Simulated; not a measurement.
Reactions of `CS[SiH](Cl)Cl`.

Computed with an electronic-structure code on PBE0-D4/def2-TZVP structures; ΔE is electronic, products minus reactants. CBS: MP2 limit from def2 TZ/QZ plus the TZ coupled-cluster correction, frozen cores. This one scheme is used for every species. Functionals use def2-TZVPP. One conformer a species, not always the lowest.

| reaction | ωB97M-V (eV) |
| --- | --- |
| `CS[SiH](Cl)Cl` + `OC(F)(F)F` → `FC(F)(F)O[SiH](Cl)Cl` + CH₃SH | -0.27 |
| `CS[SiH](Cl)Cl` + H₂ → `Cl[SiH2]Cl` + CH₃SH | 0.49 |
| `CS[SiH](Cl)Cl` + `O=COCO` → `COCOC=O` + `S[SiH](Cl)Cl` | 0.49 |
| `CS[SiH](Cl)Cl` + `CNN` → `CN(C)N` + `S[SiH](Cl)Cl` | 0.05 |
| `CS[SiH](Cl)Cl` + `C=C[SiH2]N` → `C=C[SiH2]N[SiH](Cl)Cl` + CH₃SH | -0.16 |

Task: Give the CCSD(T)/CBS values in the same order. (Estimate.)

Result: The calculation gave: -0.25, 0.51, 0.52, 0.04, -0.16 eV.

Largest T1 diagnostic: 0.015, for `O=COCO`.

Wall-clock times of runs on species here: PBE0-D4/def2-TZVP vibrational analysis (10 runs), 0.15 s to 8.4 min each. They ran on 2 to 4 threads of Intel Xeon 6975P-C or Intel Xeon Platinum 8259CL (where recorded). Some shared hosts; development build.
